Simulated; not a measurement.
Single points on C10H8Cl4MnN2, that is [MnCl4(bpy)]- with one electron fewer.

```yaml
crystal:
  periodic: [false, false, false]
  atoms:
    - {symbol: Mn, position_ang: [-1.530546, -1.533095, -0.008110]}
    - {symbol: Cl, position_ang: [-1.389217, -1.435276, 2.288209]}
    - {symbol: Cl, position_ang: [-1.450361, -1.409417, -2.304905]}
    - {symbol: N, position_ang: [0.471534, -1.353809, -0.019105]}
    - {symbol: C, position_ang: [1.338588, -2.386045, -0.046098]}
    - {symbol: C, position_ang: [2.719802, -2.205900, -0.028068]}
    - {symbol: C, position_ang: [3.239718, -0.888770, 0.019542]}
    - {symbol: C, position_ang: [2.349093, 0.177437, 0.042651]}
    - {symbol: C, position_ang: [0.953917, -0.063597, 0.020985]}
    - {symbol: C, position_ang: [-0.065414, 0.953710, 0.025122]}
    - {symbol: C, position_ang: [0.173267, 2.349383, 0.036774]}
    - {symbol: C, position_ang: [-0.894629, 3.238065, 0.017204]}
    - {symbol: C, position_ang: [-2.211218, 2.715484, -0.015583]}
    - {symbol: C, position_ang: [-2.389073, 1.333942, -0.024326]}
    - {symbol: N, position_ang: [-1.355071, 0.468728, -0.000586]}
    - {symbol: H, position_ang: [0.860634, -3.379308, -0.077051]}
    - {symbol: H, position_ang: [3.378953, -3.085691, -0.047671]}
    - {symbol: H, position_ang: [4.325795, -0.709313, 0.037782]}
    - {symbol: H, position_ang: [2.716049, 1.213118, 0.078090]}
    - {symbol: H, position_ang: [1.208669, 2.718282, 0.057341]}
    - {symbol: H, position_ang: [-0.716909, 4.324549, 0.024460]}
    - {symbol: H, position_ang: [-3.092331, 3.372938, -0.032953]}
    - {symbol: H, position_ang: [-3.381690, 0.854202, -0.046761]}
    - {symbol: Cl, position_ang: [-3.792441, -1.474312, 0.026729]}
    - {symbol: Cl, position_ang: [-1.467111, -3.795303, -0.023694]}
basis:
  gaussian: {orbitals: def2-TZVP, fitting: {mean_field: def2-universal-jkfit}, initial_orbitals: start.molden}
magnetization: {spin_polarized: true, initial_magnetization: 1}
hamiltonian: {xc: {name: r2SCANh}, dispersion: d4}
scf: {omitted_lower_state_checks: [starts]}
output: {orbitals: {seedname: orbitals}}
```

The file start.molden holds the orbitals of an earlier run on this structure, at another level or in another basis.

```sh
$ dft run in.yaml --threads 2 --pin off --events-out ev --progress --plain --max-ram 32768MiB --backend cuda --devices 0, --max-vram 18GiB
```

It prints (some lines left out):

```
Functional definition: r2SCANh
1824 factors; integrals over basis functions are off by at most 3.9e-1 eV
mean field evaluation 1: about -94889.2633 eV, gradient 9.0e0 eV
mean field evaluation 2: about -94889.3792 eV, gradient 2.0e-1 eV
mean field evaluation 4: about -94889.3982 eV, gradient 9.3e-3 eV
mean field evaluation 8: about -94889.3982 eV, gradient 2.4e-5 eV
mean field -94889.39820963 eV, -3487.1210658597 hartree, gradient 7.9e-6 eV, S^2 1.784156; 0 other end points of the search recorded, 0 dependent functions left out
reference -94889.39822868 eV, -3487.1210665597 hartree; 88, 87 occupied and 525, 526 virtual orbitals, 1824 factors
Total energy: -94889.81362837 eV, -3487.1363322168 hartree
Checks for a lower state left out: starts
```

Run time 35 s (2 threads of AMD EPYC 7R13 on a shared host and a share (18 GiB) of an NVIDIA H100 80GB HBM3), peak host memory 1.4 GiB.

Geometry: PBE-D4/def2-SVP, that of the charge -1 triplet.

Single mean-field runs in def2-TZVP are fitted with def2-universal-jkfit. The charge 0 doublet is spin-contaminated (final ⟨S²⟩ up to 1.78, 0.75 for a pure state).
